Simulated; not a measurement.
Species: Fm15+. Configuration: [Hg] 5f5. Calculated with a radial shooting solver on a logarithmic mesh with Libxc functionals: non-relativistic Kohn-Sham, TPSS, spin-polarised, spherical densities, point nucleus; open shells are filled with parallel spins first (spin-orbit coupling, left out, can overturn this in heavy ions); meta-GGA in the generalised Kohn-Sham scheme; relativity is left out, which matters for an element this heavy.

X-ray form factor f0, the Fourier transform of the density (f0(0) = 85):

sin(theta)/lambda (1/angstrom),f0 (electrons)
0.05,84.617
0.1,83.491
0.15,81.692
0.2,79.322
0.25,76.511
0.3,73.392
0.4,66.740
0.5,60.206
0.6,54.282
0.8,44.818
1,38.068
1.25,31.877
1.5,26.855
2,19.059

Cost: the run behind this took 0.24 s of wall time on one thread (processor not recorded).
